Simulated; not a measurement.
Results of a calculation; reference values are marked as such.
All-electron atom: Be I in [He] 2s2 (the NIST ground configuration).

Code: a radial shooting solver on a logarithmic mesh with Libxc functionals. Model: Dirac Kohn-Sham, BLYP, spin-unpolarised, spherical densities, finite nucleus; Fermi nuclear charge, rms radius 2.519 fm.

Energy parts (hartree):
part                     energy
total                 -14.66446
kinetic                14.60889
electron-nucleus      -33.70131
Hartree                 7.18193
exchange-correlation   -2.75397

Orbitals (lengths in bohr, moments of r in powers of bohr):
orbital,occ.,eigenvalue (hartree),<r^2>,<1/r>,<r>,<r^4>,small-component weight
1s1/2,2,-3.91687,0.2419,3.664,0.4209,0.1586,1.79e-04
2s1/2,2,-0.20095,8.191,0.5487,2.605,130.5,1.54e-05

The highest occupied level is 2s1/2 at -5.468 eV. The electron density at the nucleus is 36.21 e/bohr^3. The density falls to 0.001 e/bohr^3 at r = 4.13 bohr. For comparison, the ionisation energy in NIST's Atomic Spectra Database is 9.323 eV (measured). In exact Kohn-Sham theory the highest level is minus the ionisation energy, but local and semilocal functionals leave it too shallow, through self-interaction and a potential that decays too fast; potentials with the right tail come closer.

Run time: the calculation behind this took 0.05 s (wall time) on one thread (processor not recorded).
